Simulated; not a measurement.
Results of a calculation; reference values are marked as such.
Task: The astatine ion At6+, configuration [Xe] 4f14 5d10 6s1 (the NIST ground configuration). Level of theory: Dirac Kohn-Sham, PBE, spin-unpolarised, spherical densities, finite nucleus; Fermi nuclear charge, rms radius 5.5391 fm (a radial shooting solver on a logarithmic mesh with Libxc functionals). Some entries of the table are withheld. Estimate them.

orbital  occ.  eigenvalue (Ry)  <1/r> (bohr^-1)
1s1/2       2        -7036.986            107.1
2s1/2       2        -1278.896            26.67
2p1/2       2        -1230.739            26.64
2p3/2       4        -1039.658            20.80
3s1/2       2        -315.9225            9.767
3p1/2       2              (1)            9.680
3p3/2       4              (2)            8.150
3d3/2       4        -214.8737            8.051
3d5/2       6        -205.8144            7.719
4s1/2       2        -78.35994            4.163
4p1/2       2        -68.69081            4.054
4p3/2       4        -57.93161            3.526
4d3/2       4        -42.19946              (3)
4d5/2       6        -40.19223              (4)
4f5/2       6        -19.69339            2.907
4f7/2       8        -19.21548            2.863
5s1/2       2        -18.78275            1.772
5p1/2       2        -15.31783              (5)
5p3/2       4        -13.11204              (6)
5d3/2       4         -8.12784            1.222
5d5/2       6         -7.82625            1.182
6s1/2       1         -5.97707           0.7564

Result: 
(1) 3p1/2 eigenvalue (Ry): -293.9546
(2) 3p3/2 eigenvalue (Ry): -250.8798
(3) 4d3/2 <1/r> (bohr^-1): 3.335
(4) 4d5/2 <1/r> (bohr^-1): 3.219
(5) 5p1/2 <1/r> (bohr^-1): 1.656
(6) 5p3/2 <1/r> (bohr^-1): 1.465

The calculation behind this took 0.12 s of wall time on one thread (processor not recorded).
